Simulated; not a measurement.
Reaction (formal exchange of groups at a B–Sn bond): `C[B]([SiH3])[SnH3]` + `FC(F)(F)Cl` → `CB([SiH3])Cl` + `F[C](F)(F)[SnH3]`

Gas-phase electronic energies from the program, PBE0-D4/def2-TZVP geometries. CCSD(T)/CBS adds triple-zeta CCSD(T) − MP2 to the extrapolated MP2 energy (def2 sets, frozen cores). DFT in def2-TZVPP. B3LYP here is the variant with VWN-RPA as its local correlation; programs differ in this. def2 core potentials past Kr. For Sn outer-core shells are correlated without core-valence functions, which leaves a few kJ/mol of doubt a bond.

**Question.** Is it downhill or uphill in electronic energy at CCSD(T)/CBS, and by how much? (An estimate is asked.)

**Answer.** The program gave: Downhill: ΔE = -1.36 eV.

**Question.** What do these levels give: r2SCAN, B3LYP, MP2/def2-TZVPP, MP2/def2-QZVPP, MP2/CBS(def2), CCSD/CBS(def2)? (Best estimate.)

**Answer.** Computed: r2SCAN -1.36, B3LYP -1.45, MP2/def2-TZVPP -1.37, MP2/def2-QZVPP -1.37, MP2/CBS(def2) -1.38, CCSD/CBS(def2) -1.37 eV.

Largest T1 diagnostic among the species: 0.014.

In def2-TZVPP, CCSD(T) changes the Hartree–Fock value by +0.07 eV (the triples alone add +0.00 eV) and MP2 changes it by +0.06 eV.

Wall-clock times of runs on species here (5 to 13 atoms): PBE0-D4/def2-TZVPP single point (4 runs), 1.3 to 6.5 s each; CCSD(T)/def2-TZVPP single point (4 runs), 14 s to 5.5 min each. They ran on 2 to 4 threads of Arm Neoverse V1 (where recorded). Some hosts were shared with other jobs. The program was a development build.
